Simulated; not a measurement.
GaH2(OEt) (C2H7GaO). Total charge 0; triplet. Geometry r2SCAN-D4/def2-SVP, that of the neutral singlet; atoms count from 1.

Cartesian coordinates in Å:
```
Ga -1.842 -1.272 -0.228
H -2.636 -2.221 0.705
H -2.248 -0.573 -1.564
O -0.182 -0.954 0.344
C 0.741 -0.098 -0.294
C 0.974 1.155 0.531
H 1.695 -0.646 -0.415
H 0.404 0.183 -1.315
H 1.745 1.794 0.071
H 0.046 1.744 0.619
H 1.303 0.887 1.547
```

At PBE0-D4/def2-TZVP a singlet of charge 0 lies 5.05 eV below the triplet at the same geometry.

**Question.** Estimate the Mulliken populations from the PBE0/def2-TZVP orbitals of the program.

**Answer.** 
```csv
atom,charge (e),spin (α − β)
Ga1,-0.24,1.11
H2,-0.02,0.01
H3,0.03,0.16
O4,-0.09,0.62
C5,-0.07,-0.02
C6,-0.34,0.03
H7,0.16,0.07
H8,0.14,0.02
H9,0.14,0.00
H10,0.15,0.01
H11,0.14,0.00
```
Mulliken values depend strongly on the basis.

**Question.** Where does the spin sit?

**Answer.** Summed by element: Ga 1.11, H 0.27, O 0.62, C 0.01, of 2 unpaired in all. Largest on single atoms: Ga1 1.11, O4 0.62, H3 0.16.

**Question.** And the Mayer bond orders between heavy atoms (over 0.3)?

**Answer.** Ga1–O4 0.77 (1.79 Å); O4–C5 1.00 (1.41 Å); C5–C6 1.00 (1.52 Å).
